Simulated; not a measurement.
Input:
A basis named .json is the Basis Set Exchange file of that set.

Input:
```yaml
crystal:
  periodic: [false, false, false]
  atoms:
    - {symbol: Si, position_ang: [0.00714127, 1.04995696, 0.80957954]}
    - {symbol: H, position_ang: [-0.41840924, 1.86076314, -0.40814884]}
    - {symbol: Si, position_ang: [0.01975272, -0.90056355, -0.58375403]}
    - {symbol: H, position_ang: [0.97687736, -0.69981080, -1.70695297]}
    - {symbol: H, position_ang: [-1.33626862, -1.10126450, -1.16589692]}
    - {symbol: H, position_ang: [0.40128468, -2.15119550, 0.11944169]}
basis:
  gaussian:
    orbitals: def2-TZVPPD.json
total_charge: 1
magnetization: {spin_polarized: true, initial_magnetization: 1}
correlation: {method: ccsd_t, electrons: outside_noble_gas}
```

Task: Which total energy does the run end on?

Result: -580.10057 Eh (CCSD(T)/def2-TZVPPD). The basis has 164 functions.

This state (charge 1, doublet) is run at the relaxed geometry of the species with charge 0 and multiplicity 1.
